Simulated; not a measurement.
Consider the substitution at a C–Zn bond: `[CH3][Zn][CH2][InH2]` + `[OH][GeH3]` → `[GeH3][O][CH2][InH2]` + `[CH3][ZnH]`.

Calculated with an electronic-structure code (gas phase, PBE0-D4/def2-TZVP geometries, no zero-point term in ΔE). CBS: MP2 limit from def2 TZ/QZ plus the TZ coupled-cluster correction, frozen cores. def2 core potentials past Kr. For Ge, In outer-core shells are correlated without core-valence functions, which leaves a few kJ/mol of doubt a bond. Scalar relativity is left out up to krypton. One conformer a species, not always the lowest.

| species | HF/def2-SVP energy (Eh) |
| --- | --- |
| `[CH3][Zn][CH2][InH2]` | -2046.46398 |
| `[OH][GeH3]` | -2152.23995 |
| `[GeH3][O][CH2][InH2]` | -2380.97206 |
| `[CH3][ZnH]` | -1817.69622 |

Q: Work out ΔE.

A: ΔE = (-2380.97206) + (-1817.69622) − (-2046.46398) − (-2152.23995) = 0.03565 Eh = +93.6 kJ/mol. CCSD(T)/CBS gives +122.4 kJ/mol.

Largest T1 diagnostic among the species: 0.014.

In def2-TZVPP, CCSD(T) changes the Hartree–Fock value by +18.3 kJ/mol (the triples alone add +2.3 kJ/mol) and MP2 changes it by +32.6 kJ/mol. The D4 term adds −3.7 kJ/mol with B3LYP and −1.9 kJ/mol with PBE0; it sums over pairs of atoms, weighted by their polarisabilities, and B3LYP, whose exchange is more repulsive, gets the larger term.

B3LYP here is the variant with VWN-RPA as its local correlation; programs differ in this.

Wall times of runs on species here (6 to 11 atoms): PBE0-D4/def2-TZVPP single point (4 runs), 0.4 to 4.5 s each; CCSD(T)/def2-SVP single point (2 runs), 0.45 to 6.5 s each; CCSD(T)/def2-TZVPP single point (2 runs), 2.5 to 78 s each; PBE0-D4/def2-TZVP vibrational analysis (4 runs), 11 s to 3.6 min each. They ran on 4 threads of Arm Neoverse V2 or Intel Xeon 6975P-C. The hosts were shared with other jobs. The program was a development build.
